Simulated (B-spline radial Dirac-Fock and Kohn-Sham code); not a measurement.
# Binding energies of Cf⁹¹⁺

System: Cf⁹¹⁺, configuration [He] 2s2 2p3; nuclear rms radius 5.8435 fm (A = 251).

The run's input, task.json:

```json
{"items": [{
  "Z": 98,
  "q": 91,
  "cfg": [[1, 0, 2], [2, 0, 2], [2, 1, 3]],
  "A": 251,
  "rrms": 5.8435,
  "do": ["binding"]
}]}
```

Run with: `python xray_run.py task.json out`

These are calculated numbers from a radial B-spline solver; the model is Dirac-Fock (average of configuration) total-energy differences with a finite nucleus, the Breit interaction including its frequency dependence, and self-energy and vacuum-polarisation corrections. Electron correlation is not included. Energies are counted from the vacuum level.

All terms are in eV, carry their sign (relaxation lowers the binding energy) and add up to the binding energy; ⟨r⟩ is the mean radius of the orbital in the initial state.

```
subshell  −ε (Koopmans)  relaxation    Gaunt  retardation  self-energy  vacuum polarisation  binding energy  ⟨r⟩ (bohr)
      1s       147779.5      -19.08  -542.69        30.13      -448.48               123.23        146922.6       0.012
      2s        36655.7       -1.97   -67.94         5.10       -81.35                21.69         36531.2       0.050
      2p        32413.0       -2.15   -79.02        16.95       -10.31                 1.02         32339.5       0.050
```

For the deepest level, K (1s), the Breit terms make up -0.349 % of the binding energy, QED -0.221 % and orbital relaxation -0.013 %.

Going to the tabulated ground configuration of the next ion removes an electron from L2,3 (2p), computed at 32339.5 eV. NIST lists 30500 ± 300 eV as the ionisation energy of this species (theoretical), -1839.50 eV from the computed value. Where a p, d or f shell is open in either ion the computed value averages over both j values and all terms, while the table refers to the lowest levels; that difference holds spin-orbit splitting (largest in heavy or highly charged ions), term energies where several electrons share open shells, and correlation, and it can reach 10 % or more.
